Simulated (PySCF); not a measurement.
## Structure elucidation problem

An unknown has the formula C$_{3}$H$_{12}$N$_{2}$OSi. Its calculated NMR data are:

¹H NMR (500 MHz, computed): δ 5.15 (t, 1H), 3.75 (q, 2H), 2.93 (d, 2H), 1.16 (t, 3H), 0.34 (br s, 4H).

¹³C{¹H} NMR (computed): δ 72.9 (CH2), 65.5 (CH2), 14.7 (CH3).

[PySCF 2.14.0 with density-fitted response routines: GFN2-xTB geometry; shielding tensors at PBE0/pcSseg-1 (GIAO); one conformer; equivalent nuclei averaged; gas phase; no relativistic terms]

References, each an isolated molecule treated in the same way: ¹H (31.72 ppm), ¹³C (186.93 ppm) against TMS.

Problem. Which candidate is it?
A. CO[Si@H](N)N(C)C
B. CN[Si@@H](O)N(C)C
C. CCOC[SiH](N)N
D. CCCO[SiH](N)N
E. CC(C)[Si](N)(N)O

Solution. C. 

- Rings plus π bonds: 0.
- 3 carbon signals for 3 carbons: no two carbons are equivalent.
- Carbon types of the structure: 2 × CH2, 1 × CH3, leaving 5 H on heteroatoms.
- δC 72.9: sp3 CH2 bonded to O; the inductive effect lowers its shielding.
- δC 65.5: sp3 CH2 bonded to O and Si; pulled downfield by the heteroatom.
- δC 14.7: methyl carbon; a saturated carbon with 1 carbon neighbour and no heteroatom attached.
- δH 3.75: hydrogen on an sp3 CH2 bonded to O; its carbon carries O, hence the downfield position.
- δH 0.34: hydrogen on a nitrogen bonded to Si; exchangeable, gas-phase position.

The others: CO[Si@H](N)N(C)C would give 2 carbon signals, not 3; CCCO[SiH](N)N has carbons computed at 65.6, 30.1, 13.0; CN[Si@@H](O)N(C)C would give 2 carbon signals, not 3; CC(C)[Si](N)(N)O would give 2 carbon signals, not 3.

The OH or NH signal is concentration- and solvent-dependent in practice; the value given is the gas-phase one. Shifts are as computed. Against solution values, carbons near 30 ppm lie about +3 ppm off and those near 130 ppm about +5 ppm. Of 1309 compounds with measured shifts, 239 miss one by over three times the rms of a fit or turn the order of signals round; such compounds aren't used in these exercises. No couplings were computed; multiplicities are counted from neighbouring protons, with m where these are inequivalent, close in shift, in a saturated or five-membered ring or joined by F or P, and br s for small geminal =CH2 splittings.

Cost: 5 timed runs behind this (PBE0/pcSseg-1 NMR shielding; inputs of 19 atoms) took 26 to 43 s of wall time each (median 37 s), on one thread of Arm Neoverse V1 or Arm Neoverse V2. The hosts were shared, so the times are rough.
